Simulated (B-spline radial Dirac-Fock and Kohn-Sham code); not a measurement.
## Conversion-electron coefficients: Rn, 31.5 keV

Z = 86 (radon), transition energy 31.5 keV. The computed values come from a radial B-spline solver: a Dirac-Hartree-Slater potential of the neutral atom with a Latter tail (no hole, which puts coefficients of high multipoles low close above an edge), finite nucleus with surface currents. The K shell is not open to conversion at this energy. Subshells that would emit electrons below 1 keV are left out.

| subshell | electron energy (keV) | E4 | E5 | M2 | M4 | M5 |
| --- | --- | --- | --- | --- | --- | --- |
| L1 | 13.45 | 16700 | 212000 | 3410 | 938000 | 1.01e+07 |
| L2 | 14.16 | 1.50e+06 | 2.51e+07 | 194 | 47100 | 584000 |
| L3 | 16.88 | 1.65e+06 | 3.13e+07 | 1780 | 2.71e+07 | 7.74e+08 |
| M1 | 27.02 | 11300 | 263000 | 940 | 783000 | 1.82e+07 |
| M2 | 27.34 | 860000 | 2.67e+07 | 66.0 | 49800 | 1.19e+06 |
| M3 | 27.96 | 740000 | 2.09e+07 | 507 | 1.22e+07 | 5.69e+08 |
| M4 | 28.48 | 798000 | 8.70e+07 | 8.83 | 167000 | 9.43e+06 |
| M5 | 28.61 | 929000 | 8.92e+07 | 0.516 | 2.50e+06 | 3.44e+08 |
| total |  | 7.72e+06 | 3.68e+08 | 7430 | 4.95e+07 | 2.10e+09 |

Q: For a pure M2 transition, what fraction of decays emits a photon?

A: 1/(1 + α) = 0.000135 with the total α = 7430; the total includes the outer subshells that are not listed.
